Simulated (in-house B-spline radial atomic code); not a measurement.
Inner levels of fermium as electrons are removed. A shift is the extra binding of the orbital against the neutral atom ([Rn] 5f12 7s2). Computed with an all-electron radial atomic-structure program (B-spline basis): non-relativistic Hartree-Fock, average of the configuration, point nuclei.

This level leaves out relativity, spin-orbit splitting included, which matters for heavy ions.

| ion | configuration | shift of 2s (eV) | shift of 2p (eV) | shift of 1s (eV) | radius of 2s (bohr) | radius of 2p (bohr) | radius of 1s (bohr) | Σ<r²> (bohr²) | change of density at nucleus (bohr⁻³) |
| --- | --- | --- | --- | --- | --- | --- | --- | --- | --- |
| Fm70+ | [Ar] 3d10 4s2 | 4541.16 | 4561.06 | 4640.7 | 0.062844 | 0.052987 | 0.01511 | 0.58689 | 1853.66 |
| Fm71+ | [Ar] 3d10 4s1 | 4652.37 | 4675.26 | 4762.63 | 0.062841 | 0.052978 | 0.01511 | 0.49277 | -1287.16 |
| Fm72+ | [Ar] 3d10 | 4764.27 | 4790.17 | 4885.41 | 0.062836 | 0.052969 | 0.01511 | 0.3998 | -4479.61 |
| Fm73+ | [Ar] 3d9 | 4988.53 | 5018.46 | 5124.37 | 0.062792 | 0.052928 | 0.01511 | 0.3789 | -4228.56 |
| Fm74+ | [Ar] 3d8 | 5214.63 | 5248.71 | 5365.62 | 0.062747 | 0.052887 | 0.01511 | 0.35842 | -3974.23 |
| Fm75+ | [Ar] 3d7 | 5442.59 | 5480.92 | 5609.17 | 0.062702 | 0.052845 | 0.01511 | 0.33837 | -3716.6 |
| Fm76+ | [Ar] 3d6 | 5672.37 | 5715.09 | 5855.02 | 0.062656 | 0.052802 | 0.01511 | 0.31871 | -3455.7 |
| Fm77+ | [Ar] 3d5 | 5903.99 | 5951.21 | 6103.16 | 0.062609 | 0.052759 | 0.01511 | 0.29945 | -3191.49 |
| Fm78+ | [Ar] 3d4 | 6137.43 | 6189.28 | 6353.59 | 0.062562 | 0.052715 | 0.01511 | 0.28058 | -2923.99 |
| Fm79+ | [Ar] 3d3 | 6372.69 | 6429.29 | 6606.32 | 0.062513 | 0.05267 | 0.01511 | 0.26208 | -2653.2 |
| Fm80+ | [Ar] 3d2 | 6609.76 | 6671.24 | 6861.34 | 0.062464 | 0.052625 | 0.01511 | 0.24395 | -2379.1 |
| Fm81+ | [Ar] 3d1 | 6848.64 | 6915.12 | 7118.65 | 0.062415 | 0.052579 | 0.01511 | 0.22617 | -2101.7 |
| Fm82+ | [Ne] 3s2 3p6 | 7089.32 | 7160.92 | 7378.26 | 0.062364 | 0.052532 | 0.01511 | 0.20875 | -1821 |
| Fm83+ | [Ne] 3s2 3p5 | 7306.23 | 7383.51 | 7633.96 | 0.062316 | 0.052526 | 0.015109 | 0.18595 | -1525.51 |
| Fm84+ | [Ne] 3s2 3p4 | 7524.35 | 7607.41 | 7891.4 | 0.062267 | 0.052486 | 0.015107 | 0.16346 | -1227.25 |
| Fm85+ | [Ne] 3s2 3p3 | 7743.68 | 7832.62 | 8150.58 | 0.062217 | 0.052447 | 0.015106 | 0.14125 | -926.25 |
| Fm86+ | [Ne] 3s2 3p2 | 7964.21 | 8059.12 | 8411.51 | 0.062168 | 0.052407 | 0.015104 | 0.11934 | -622.49 |
| Fm87+ | [Ne] 3s2 3p1 | 8185.95 | 8286.92 | 8674.17 | 0.062117 | 0.052366 | 0.015103 | 0.097711 | -315.98 |
| Fm88+ | [Ne] 3s2 | 8408.9 | 8516.02 | 8938.56 | 0.062067 | 0.052325 | 0.015102 | 0.076362 | -6.705 |
| Fm89+ | [Ne] 3s1 | 8613.93 | 8732.41 | 9182.08 | 0.062066 | 0.052292 | 0.015101 | 0.052717 | -9949.14 |
| Fm90+ | [He] 2s2 2p6 | 8819.89 | 8949.85 | 9426.97 | 0.062039 | 0.052259 | 0.015101 | 0.029329 | -20025.2 |
| Fm91+ | [He] 2s2 2p5 | 9202.13 | 9400.24 | 10028.3 | 0.061851 | 0.05204 | 0.015094 | 0.025839 | -19225.3 |
| Fm92+ | [He] 2s2 2p4 | 9586.47 | 9853.4 | 10633.8 | 0.061664 | 0.051823 | 0.015088 | 0.022409 | -18418.1 |

Timing: 24 timed runs behind this took 0.02 to 0.2 s of wall time each (median 0.04 s), on one thread (processor not recorded).
